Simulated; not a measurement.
Results of a calculation; reference values are marked as such.
Problem. These are the eigenvalues of the occupied orbitals of an atom or ion with whole-number occupations (Ry). Code: a radial shooting solver on a logarithmic mesh with Libxc functionals. Model: scalar-relativistic Kohn-Sham, PBEsol, spin-polarised, spherical densities, finite nucleus; Fermi nuclear charge, rms radius of each element as measured or else 0.836 A^(1/3) + 0.57 fm.

orbital  eigenvalue
1s down   -11876.45
1s up     -11876.45
2s up     -2344.483
2s down   -2344.480
2p up     -1838.085
2p down   -1838.083
3s up     -616.6877
3s down   -616.6870
3p up     -480.0872
3p down   -480.0865
3d up     -385.2801
3d down   -385.2785
4s up     -169.5271
4s down   -169.5251
4p up     -125.1772
4p down   -125.1754
4d up     -89.05252
4d down   -89.05030
4f up     -53.71643
4f down   -53.71442
5s up     -41.12291
5s down   -41.11825
5p up     -26.65527
5p down   -26.65142
5d up     -13.95874
5d down   -13.95487
6s up      -6.82287
6s down    -6.79397
6p up      -3.38092
6p down    -3.32079
5f up      -2.37701
5f down    -2.36147
7s up      -1.02006
7s down    -0.94027
6d up      -0.82423

Which element is it, and in what charge state? The configuration may be excited. Open shells, if any, are filled with parallel spins first.

Solution. Z = 105, dubnium, charge +1: Db+ in [Rn] 5f14 6d2 7s2. The list shows which subshells hold electrons but not how many an open one holds; the 1s level, -5938.2 hartree, gives Z - s = 109.0 by -(Z - s)^2/2, which with screening and relativity narrows Z to a few neighbours, and the depths of the outer levels then fix element, charge and occupations together.

Cost: the calculation behind this took 0.41 s (wall time) on one thread (processor not recorded).
